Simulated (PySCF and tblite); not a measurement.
Results of a calculation; reference values are marked as such.
Conformer ensemble of C₈H₄F₂O₂, numbered as in [cH:1]1[cH:2][o:3][c:4](-[c:7]2[o:8][cH:9][c:10]([F:11])[cH:12]2)[c:5]1[F:6]

Search: ETKDG and KDG, MMFF94s, GFN2-xTB, 200 starts; geometries at GFN2-xTB. Energies: OPBE-D3(BJ)/pcSseg-1 (IEF-PCM, dimethylsulfoxide), starting guess huckel, with GFN2-xTB thermal terms (modes under about 100 cm⁻¹ blended into free rotors). Symmetry numbers and mirror images are counted. Conformers within 2.5 kcal/mol (GFN2-xTB free energy) were kept, 7 at most. GIAO shieldings: OPBE/pcSseg-1 (IEF-PCM, dimethylsulfoxide), starting guess huckel. Shifts are against TMS (¹H), TMS (¹³C) at the same level. Codes: tblite and PySCF.

Torsions listed: O3–C4–C7–O8.

```json
{"conformer": "1", "shape": "180°", "symmetry": "Cs", "E(GFN2) kcal/mol": "0.26", "E(DFT) kcal/mol": "0.00", "G(298.15 K) kcal/mol": "0.00", "weight %": "54.4", "dipole D": "2.46"}
{"conformer": "2", "shape": "0°", "symmetry": "Cs", "E(GFN2) kcal/mol": "0.00", "E(DFT) kcal/mol": "0.06", "G(298.15 K) kcal/mol": "0.10", "weight %": "45.6", "dipole D": "2.52"}
```

Weights (%) against temperature:

```tsv
T (K)	1	2	S(mix) cal/mol/K
250	55.1	44.9	1.37
298.15	54.4	45.6	1.37
350	53.8	46.2	1.37
```

Averaged shifts at 298.15 K. ¹H: 7.63 (H9, 1H), 7.54 (H2, 1H), 6.86 (H12, 1H), 6.84 (H1, 1H) ppm. ¹³C: 158.2 (C10), 153.3 (C5), 139.4 (C7), 137.0 (C2), 129.0 (C4), 123.2 (C9), 105.5 (C1), 98.1 (C12) ppm.

Coordinates of conformer 1 (Å):

```xyz
16

C    -2.891    0.656   -0.107
C    -2.760   -0.680   -0.337
O    -1.471   -1.049   -0.350
C    -0.722    0.054   -0.125
C    -1.568    1.130    0.030
F    -1.210    2.391    0.267
C     0.709   -0.057   -0.085
O     1.452    1.046    0.137
C     2.744    0.678    0.127
C     2.827   -0.665   -0.101
F     3.949   -1.383   -0.179
C     1.515   -1.160   -0.241
H    -3.789    1.232   -0.041
H    -3.489   -1.448   -0.503
H     3.487    1.431    0.289
H     1.210   -2.167   -0.428
```

Shifts are unscaled: against experiment ¹³C can be off by 15 ppm or more and ¹H by 0.8 ppm.


Conformer gaps in pcSseg-1 on xTB geometries can be 2 kcal/mol off for S=O, P=O and other polar bonds.

The run behind this (16 atoms in its input) took 72 s of wall time on one thread of Arm Neoverse V1. The host was shared with other jobs.
